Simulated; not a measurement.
Cm4+, configuration [Rn] 5f6. Calculated with a radial shooting solver on a logarithmic mesh with Libxc functionals: non-relativistic Kohn-Sham, r2SCAN, spin-polarised, spherical densities, point nucleus; open shells are filled with parallel spins first (spin-orbit coupling, left out, can overturn this in heavy ions); meta-GGA in the generalised Kohn-Sham scheme; relativity is left out, which matters for an element this heavy.

X-ray form factor f0, the Fourier transform of the density (f0(0) = 92):

sin(theta)/lambda (1/angstrom)  f0 (electrons)
0.05                                    91.117
0.1                                     88.624
0.15                                    84.928
0.2                                     80.548
0.25                                    75.965
0.3                                     71.522
0.4                                     63.659
0.5                                     57.183
0.6                                     51.717
0.8                                     42.928
1                                       36.420
1.25                                    30.261
1.5                                     25.195
2                                       17.772

Timing: the calculation behind this took 0.24 s (wall time) on one thread (processor not recorded).
